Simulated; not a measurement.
A set of 12 reactions (ligand exchange), with CCSD(T)/CBS values in kJ/mol:

```csv
reaction,ΔE
`N#[C][Sn]([F])([Cl])[Cl]` + NH₃ → `[NH2][Sn]([F])([Cl])[Cl]` + `C#N`,-8.8
`[F][GeH]([Cl])[N]([SiH3])[SiH3]` + NH₃ → `[NH2][GeH]([F])[Cl]` + `[SiH3]N[SiH3]`,15.9
`[CH3][In]([F])[C]#N` + `O[Si](O)(O)O` → `[CH3][In]([F])[O][Si](O)(O)O` + `C#N`,-48.3
`C=C[Si](N)(N)F` + HCl → `C=C[Si](N)(N)Cl` + H–F,44.0
`C[N](C)[Ge][F]` + `[SiH3]N[SiH3]` → `[F][Ge][N]([SiH3])[SiH3]` + `CNC`,1.7
`COB(S)Cl` + H₂S → `SB(S)Cl` + CH₃OH,63.4
`NC[TeH]` + PH₃ → `P[TeH]` + CH₃NH₂,-66.6
`COB(S)Cl` + CH₃OH → `COB(Cl)OC` + H₂S,-64.7
`O[AsH][SiH3]` + NH₃ → `N[AsH]O` + SiH₄,20.5
`B/C=C/[SiH3]` + HI → `[SiH3]I` + `BC=C`,-89.7
`[F][In]([Cl])[O][SiH3]` + H₂S → `[SiH3][O][In]([SH])[Cl]` + H–F,-50.5
`NB(F)Cl` + NH₃ → `NB(N)Cl` + H–F,38.1
```

Isolated molecules relaxed with PBE0-D4/def2-TZVP; ΔE leaves out vibrations. CCSD(T)/CBS is the MP2 limit (def2-TZVPP, def2-QZVPP) plus CCSD(T) − MP2 in def2-TZVPP, frozen cores. This one scheme is used for every species. DFT in def2-TZVPP. B3LYP here is the variant with VWN-RPA as its local correlation; programs differ in this. def2 core potentials past Kr. For As, Ge, I, In, Sn, Te outer-core shells are correlated without core-valence functions, which leaves a few kJ/mol of doubt a bond. Scalar relativity is left out up to krypton. Each species was taken in one conformer, which may not be the lowest. Close contacts that the SMILES don't draw, and that count in the energies: O···In 2.38 Å in `[CH3][In]([F])[O][Si](O)(O)O`.

(1) Give the mean, mean absolute and largest difference (level minus CCSD(T)/CBS, kJ/mol) for: PBE-D4, PBE0-D4, B3LYP-D4, ωB97X-V, r2SCAN, PBE0, HF/def2-TZVPP, MP2/def2-TZVPP, SCS-MP2/def2-TZVPP, HF/def2-QZVPP, MP2/def2-QZVPP, SCS-MP2/def2-QZVPP, HF/CBS(def2), MP2/CBS(def2). (Estimate.)

The largest T1 diagnostic in the set is 0.015, for `[F][In]([Cl])[O][SiH3]` (customary mark 0.02).

CCSD(T)/CBS is a level of theory with its own doubt, and the functionals carry their triple-zeta basis error, so these figures describe this set and don't rank the functionals.

Results:

(1) Computed: 
```json
{"level": "PBE-D4", "mean": "1.5", "mean absolute": "5.4", "largest": "11.4"}
{"level": "PBE0-D4", "mean": "0.4", "mean absolute": "4.5", "largest": "14.8"}
{"level": "B3LYP-D4", "mean": "2.4", "mean absolute": "4.5", "largest": "13.2"}
{"level": "ωB97X-V", "mean": "2.0", "mean absolute": "4.5", "largest": "12.1"}
{"level": "r2SCAN", "mean": "1.7", "mean absolute": "4.3", "largest": "9.7"}
{"level": "PBE0", "mean": "1.0", "mean absolute": "5.4", "largest": "20.8"}
{"level": "HF/def2-TZVPP", "mean": "3.5", "mean absolute": "13.9", "largest": "35.4"}
{"level": "MP2/def2-TZVPP", "mean": "0.1", "mean absolute": "3.1", "largest": "8.2"}
{"level": "SCS-MP2/def2-TZVPP", "mean": "1.8", "mean absolute": "4.2", "largest": "11.5"}
{"level": "HF/def2-QZVPP", "mean": "3.8", "mean absolute": "14.5", "largest": "35.0"}
{"level": "MP2/def2-QZVPP", "mean": "-1.4", "mean absolute": "3.1", "largest": "-6.1"}
{"level": "SCS-MP2/def2-QZVPP", "mean": "0.4", "mean absolute": "2.5", "largest": "-8.6"}
{"level": "HF/CBS(def2)", "mean": "3.8", "mean absolute": "14.6", "largest": "34.9"}
{"level": "MP2/CBS(def2)", "mean": "-2.7", "mean absolute": "4.1", "largest": "-8.3"}
```

Wall times of runs on species here (2 to 14 atoms): PBE-D4/def2-TZVPP single point (37 runs), 0.2 to 21 s each on 2 to 8 threads, plus one NVIDIA H100 GPU for 4 of the runs; B3LYP-D4/def2-TZVPP single point (37 runs), 0.25 to 18 s each on 2 to 8 threads, plus one NVIDIA H100 GPU for 4 of the runs; wB97X-V/def2-TZVPP single point (37 runs), 0.4 to 32 s each on 2 to 8 threads, plus one NVIDIA H100 GPU for 4 of the runs; CCSD(T)/def2-TZVPP single point (37 runs), 0.25 s to 7.1 min each on 2 to 8 threads, plus one NVIDIA H100 GPU for 9 of the runs; MP2/def2-QZVPP single point (24 runs), 4.4 to 40 s each on 2 to 8 threads, plus one NVIDIA H100 GPU for 5 of the runs; PBE0-D4/def2-TZVP vibrational analysis (33 runs), 1.2 s to 5.3 min each on 2 to 8 threads, plus one NVIDIA H100 GPU for 2 of the runs. They ran on various AMD EPYC, Arm Neoverse and Intel Xeon processors (where recorded). Some hosts and some GPUs were shared, so the times are rough. The program was a development build.
